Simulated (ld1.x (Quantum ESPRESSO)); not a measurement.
# Before and after: TM potential for Am (Z = 95)

```json
{"Element": "americium (Am)", "Generator": "ld1.x (Quantum ESPRESSO) 7.5", "Type": "norm-conserving Troullier–Martins (Kleinman–Bylander form)", "Functional": "BLYP", "Relativity": "scalar-relativistic", "Frozen core": "[Xe] 4f14 5d10", "Valence charge": "17", "Reference configuration": "5f7 6s2 6p6 6d0 7s0 7p0 (charge +2)", "Partial waves": "6p (bound): rc 1.75 bohr; 6d (bound, empty): rc 3.15 bohr; 5f (bound): rc 1.15 bohr; 6s (bound): rc 2.00 bohr", "Local potential": "the s channel", "Core correction": "a·sin(br)/r model core inside 1.00 bohr"}
```

All-electron outer shells of the reference configuration (BLYP, scalar-relativistic, ld1.x):

```csv
shell,level (eV),outermost node (bohr),outermost maximum (bohr)
5p,-246.10,0.39,0.67
5d,-124.50,0.41,0.75
6s,-64.37,0.73,1.26
6p,-36.32,0.83,1.52
5f,-15.90,0.41,0.96
7s,-15.00,1.64,3.11
6d,-13.21,1.00,2.27
7p,-9.97,2.08,4.04
```

Change: wave 5f (bound): rc 1.15 bohr becomes 5f (bound): rc 1.78 bohr.

Cutoffs: the cutoffs (Ry, on a coarse ladder) from which the occupation-weighted sum of valence levels, in a spherical-Bessel basis at the reference potential, stays within 10 and 1 mRy of its value at 400 Ry; they do not see the model core or the augmentation charge, which bear on the density cutoff. Errors are all-electron minus pseudo energies relative to the spin-unpolarised reference configuration.

**Question.** Predict the effect on cutoff, ghosts and configuration errors.

**Answer.** The potential gets softer (160 Ry and 180 Ry → 100 Ry and 120 Ry); of the 7 tests that both files solve, the error grows in 1 and shrinks in 0 by more than 15 % and 0.3 meV (median size 756.4 → 755.6 meV); neither file shows a bound ghost. A larger radius leaves more room for a smooth pseudo-wave, so fewer plane waves are needed.

```tsv
quantity	base	changed
cutoff, loose	160 Ry	100 Ry
cutoff, tight	180 Ry	120 Ry
loose cutoff by channel (10 mRy a level)	p 25 Ry, f 140 Ry, s 30 Ry	p 25 Ry, f 90 Ry, s 30 Ry
bound ghosts	none	none
error for 5f7 6s2 6p6 6d0 7s2 7p0, meV [ΔE -18.36 eV]	+1263	+1261
error for 5f7 6s2 6p6 6d0 7s1 7p0, meV [ΔE -12.00 eV]	+832	+831
error for 5f6 6s2 6p6 6d0 7s0 7p0, meV [ΔE 22.51 eV]	+49	+65
error for 5f7 6s2 6p6 6d0 7s1.5 7p0, meV [ΔE -15.84 eV]	+1089	+1087
error for 5f7 6s2 6p6 6d1 7s1 7p0, meV [ΔE -15.61 eV]	+623	+623
error for 5f7 6s2 6p6 6d0 7s0 7p1, meV [ΔE -7.91 eV]	+58	+58
error for 5f7 6s2 6p6 6d0 7s1 7p1, meV [ΔE -15.25 eV]	+756	+756
s: phases at 3.41 bohr within 0.05 rad from the reference energy up to (Ry; the scan ends near 5)	-1.8	-1.8
p: phases at 3.41 bohr within 0.05 rad from the reference energy up to (Ry; the scan ends near 5)	-0.7	-0.7
d: phases at 3.41 bohr within 0.05 rad from the reference energy up to (Ry; the scan ends near 5)	0.9	0.9
f: phases at 3.41 bohr within 0.05 rad from the reference energy up to (Ry; the scan ends near 5)	0.2	0.2
```

Cost: of two timed runs behind this, the shorter needed 3.5 s of wall time and the longer 3.6 s, on one thread (processor not recorded).
